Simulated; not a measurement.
Calculated with an electronic-structure code (gas phase, PBE0-D4/def2-TZVP geometries, no zero-point term in ΔE). CBS: MP2 limit from def2 TZ/QZ plus the TZ coupled-cluster correction, frozen cores. This one scheme is used for every species. One conformer a species, not always the lowest.

Consider the substitution at a C–Si bond: `C[SiH2]NCO` + `[SiH3]O[Si]S` → `CS[Si]O[SiH3]` + `OCN[SiH3]`.

```
             level  ΔE (kJ/mol)
SCS-MP2/def2-TZVPP         54.7
      HF/CBS(def2)         57.2
```

(1) What does CCSD(T)/CBS give? (Best estimate.)

Largest T1 diagnostic among the species: 0.015.

Results:

(1) The calculation gave: +56.2 kJ/mol. The listed levels differ from it by -1.5, 1.0 kJ/mol.

CCSD(T)/CBS has its own doubt, a few kJ/mol and more with outer-core shells, so smaller differences from it don't rank the levels.

Wall-clock times of runs on species here: PBE0-D4/def2-TZVP vibrational analysis (3 runs), 2.1 to 2.7 min each. They ran on 2 to 4 threads of AMD EPYC 7R13 or Intel Xeon Platinum 8488C (where recorded). Some shared hosts; development build.
